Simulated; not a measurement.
The same path of ClH + F3H2NTi (9 atoms, charge 0, multiplicity 1) was run twice with different band settings. Lost on the way: Cl8–H9. Made: Ti1–Cl8, N2–H9.

Method: RKS BHLYP-D4/def2-SVP.

Relaxed end points:

```xyz
9
Properties=species:S:1:pos:R:3
Ti 0.169 -0.041 0.137
N 0.033 -0.044 1.991
H 0.119 -0.892 2.539
H 0.270 0.763 2.553
F 1.835 -0.166 -0.318
F -0.414 1.480 -0.429
F -0.642 -1.447 -0.448
Cl -3.218 0.225 1.440
H -2.033 0.133 1.943
```

```xyz
9
Properties=species:S:1:pos:R:3
Ti -0.503 0.200 0.026
N -0.243 -0.263 2.253
H -0.754 -1.098 2.514
H 0.734 -0.414 2.475
F 0.771 1.321 0.398
F -0.654 0.537 -1.663
F -0.080 -1.481 -0.084
Cl -2.572 0.715 0.657
H -0.580 0.496 2.832
```

Common settings: movable images 7; climbing image yes; spring 5.0 eV/Å²; optimiser quadratic models (default); force threshold 0.03 eV/Å; iteration limit 60; end points relaxed.

| run | start path |
| --- | --- |
| 1 | through a guess of the saddle point |
| 2 | straight line |

Q: What does each run give, and how far can it be trusted?

A: Run 1: converged after 24 iterations, highest image 0.203 eV above the first end. A vibrational analysis at the climbing image gives one clearly imaginary mode, 625i cm⁻¹: a first-order saddle point.
Run 2: converged after 21 iterations, highest image 0.204 eV above the first end. Another band between the same ends (7 images) ends at a top of the same energy, where a vibrational analysis finds 1 clearly imaginary mode.
The orbitals stay closed-shell, which can raise the energy where a bond breaks towards radicals; this wasn't checked here.

Wall times: BHLYP-D4/def2-SVP relaxation (2 runs, 9 atoms), 55 to 82 s each; BHLYP-D4/def2-SVP vibrational analysis, 2 min; BHLYP-D4/def2-SVP path search (2 runs, 9 atoms), 8 to 9.2 min each. They ran on 4 threads of Intel Xeon Platinum 8375C (Ice Lake). Launch command: `dft run input.yaml --threads 4 --pin off --max-ram 5120MiB --backend cpu --events-out ev --progress --plain --runs-dir out`. Each time covers all that its run computed. The hosts were shared, so the times are rough. The program was a development build.
